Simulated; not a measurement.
Ionisation ladder of americium, from Am I to Am XXII. Each ion is in the ground configuration listed by NIST, and IE = E(next ion) - E(this ion). All-electron calculation, Dirac Kohn-Sham, relativistic LDA (MacDonald-Vosko exchange, VWN5 correlation), spin-unpolarised, spherical densities, finite nucleus; open shells fill j = l - 1/2 first; Fermi nuclear charge, rms radius 5.9048 fm. Program: a radial shooting solver on a logarithmic mesh with Libxc functionals.

species,configuration,E (hartree),"IE, Delta-SCF (eV)",-e(HOMO) (eV),HOMO,"IE, NIST (eV)",kind,error (eV)
Am I,[Rn] 5f7 7s2,-30405.0856,6.589,1.927,5f7/2,5.974,exp.,+0.616
Am II,[Rn] 5f7 7s1,-30404.8435,12.043,8.236,5f7/2,11.7,semi-emp.,+0.343
Am III,[Rn] 5f7,-30404.4009,21.978,15.448,5f7/2,21.7,semi-emp.,+0.278
Am IV,[Rn] 5f6,-30403.5932,37.564,30.088,5f5/2,36.8,semi-emp.,+0.764
Am V,[Rn] 5f5,-30402.2128,53.420,45.276,5f5/2,50,theory,+3.420
Am VI,[Rn] 5f4,-30400.2496,70.482,61.764,5f5/2,68,theory,+2.582
Am VII,[Rn] 5f3,-30397.6595,94.649,79.377,5f5/2,95,theory,-0.351
Am VIII,[Hg] 5f3 6p5,-30394.1812,108.67,94.734,5f5/2,110,theory,-1.3
Am IX,[Hg] 5f3 6p4,-30390.1875,123.04,110.58,5f5/2,125,theory,-2.0
Am X,[Hg] 5f3 6p3,-30385.6660,137.70,126.87,5f5/2,141,theory,-3.3
Am XI,[Hg] 5f3 6p2,-30380.6056,154.04,143.60,5f5/2,163,theory,-9.0
Am XII,[Hg] 5f2 6p2,-30374.9448,175.44,164.61,5f5/2,184,theory,-8.6
Am XIII,[Hg] 5f1 6p2,-30368.4974,197.61,186.40,5f5/2,206,theory,-8.4
Am XIV,[Hg] 6p2,-30361.2354,227.10,218.25,6p1/2,225,theory,+2.1
Am XV,[Hg] 6p1,-30352.8898,244.93,235.98,6p1/2,242,theory,+2.9
Am XVI,[Hg],-30343.8887,289.54,280.02,6s1/2,284,theory,+5.5
Am XVII,[Xe] 4f14 5d10 6s1,-30333.2481,308.62,299.08,6s1/2,305,theory,+3.6
Am XVIII,[Xe] 4f14 5d10,-30321.9064,424.85,410.68,5d5/2,424,theory,+0.9
Am XIX,[Xe] 4f14 5d9,-30306.2933,453.49,439.10,5d5/2,451,theory,+2.5
Am XX,[Xe] 4f14 5d8,-30289.6278,482.56,467.96,5d5/2,481,theory,+1.6
Am XXI,[Xe] 4f14 5d7,-30271.8939,512.05,497.24,5d5/2,511,theory,+1.0
Am XXII,[Xe] 4f14 5d6,-30253.0764,541.94,526.93,5d5/2,541,theory,+0.9

Reference values: NIST Atomic Spectra Database (exp. = measured, semi-emp. = semi-empirical, theory = theoretical value adopted there). Errors are taken from the NIST values before rounding. The ionisation energy per charge of the ion left behind rises most, in proportion, at Am XVIII ([Xe] 4f14 5d10), from 18.154 to 23.603 eV. Against the entries that are not theoretical the mean signed error is +4.1 % and the largest +10.3 %. Spin polarisation and multiplet splitting are left out, so open shells lie too high by an amount that depends on their filling.

Beside tabulated values, note that spin-unpolarised runs miss the spin-polarisation part of the exchange energy of open shells.

Timing: 23 timed runs behind this took 0.16 to 0.22 s of wall time each (median 0.18 s), on one thread (processor not recorded).
